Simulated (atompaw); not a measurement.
**PBE PAW (atompaw) dataset for carbon, scalar-relativistic all-electron reference.**

atompaw 4.2.0.5 was run on this input:

```
C 6
GGA-PBE scalarrelativistic loggrid 1500 logderivrange -3 5 201
2 2 0 0 0 0
2 1 2
0 0 0
c
v
v
2
3.00 2.50 1.95 2.15
y
1.2
n
y
2.95
n
y
0.35
y
0.75
n
custom polynom vanderbiltortho sinc
3 1 troulliermartins
3.00
1.15
3.00
3.00
3.00
3.00
PWSCFOUT
UPFDX 0.0125d0 UPFXMIN -7.d0 UPFZMESH 6.d0
END
```

Command:

```bash
atompaw < C.input > C.log
```

The program printed (summary file):

```
Completed calculations for C (AE)

 Exchange-correlation type: GGA, Perdew-Burke-Ernzerhof

 Radial integration grid is logarithmic
 r0 =   1.2320561E-03 h =   7.3923368E-03   n =      1500 rmax =   8.0000000E+01

 Scalar relativistic calculation

 AEatom converged in  29 iterations
   nz     =   6.00
   delta  =       9.256995764315E-17

 All Electron Orbital energies:
  n  l      occupancy      energy
  1  0      2.0000000E+00 -2.0093082E+01
  2  0      2.0000000E+00 -1.0106695E+00
  2  1      2.0000000E+00 -3.8847583E-01

 Total energy
   Total                    :      -75.52962648694728

 ---
 Completed calculations for C (SC)

 Exchange-correlation type: GGA, Perdew-Burke-Ernzerhof

 Radial integration grid is logarithmic
 r0 =   1.2320561E-03 h =   7.3923368E-03   n =      1500 rmax =   8.0000000E+01

 Scalar relativistic calculation

 SCatom converged in   1 iterations
   nz     =   6.00
   delta  =       2.165537914035E-17

 Valence Electron Orbital energies:
  n  l      occupancy      energy
   2  0      2.0000000E+00 -1.0106695E+00
   2  1      2.0000000E+00 -3.8847583E-01

 Total energy
   Total                    :      -75.52962648798844
   Valence                  :      -17.76542050414089

 PAW parameters:
       lmax =            2
         rc =    3.0024668247244426
        irc =         1056
   rc_shape =    2.5141593142894112
    rc_vloc =    1.9551344985956269
    rc_core =    2.1524723364451468
   Vloc: Norm-conserving Troullier-Martins with l= 3;e=   1.0000E+00
   Projector type: polynomial pseudization + Vanderbilt ortho.
   Sinc^2 compensation charge shape zeroed at   2.5142E+00

 Number of basis functions     6
 No.   n  nodes  l      Energy         Cp coeff         Occ
  1    2    1    0   -0.1010670E+01 -0.5895093E+01  0.2000000E+01
  2  999    2    0    0.1200000E+01 -0.2772068E+01  0.0000000E+00
  3    2    0    1   -0.3884758E+00  0.2089098E+02  0.2000000E+01
  4  999    1    1    0.2950000E+01 -0.6389609E-01  0.0000000E+00
  5  999    0    2    0.3500000E+00 -0.5506791E+03  0.0000000E+00
  6  999    1    2    0.7500000E+00 -0.2489967E+03  0.0000000E+00

 Eigenvalues of overlap operator (in the basis of projectors):
    1        2.71876689E-02
    2        1.29146408E+00
    3        1.54149304E+00
    4        2.66695546E+02
    5        8.51414445E+03
    6        1.41693232E+04

 Orbital leakage outside PAW augmentation regions
   orb  is_core?  %out_of_sphere
   1 0    T           0.00
   2 0    F           4.30
   2 1    F          11.57

 Summary of PAW energies
   Total valence energy     :    -17.76542051387767
   Smooth energy            :     -0.06420759799097
   One center               :    -17.70121291588670
   Smooth kinetic           :      2.34309555661330
   Vloc energy              :     -1.39181675029936
   Smooth exch-corr         :     -1.48821517585069
   One-center xc            :     -8.66747654198683
```

The run took about 2.4 s on one core of a shared server CPU.
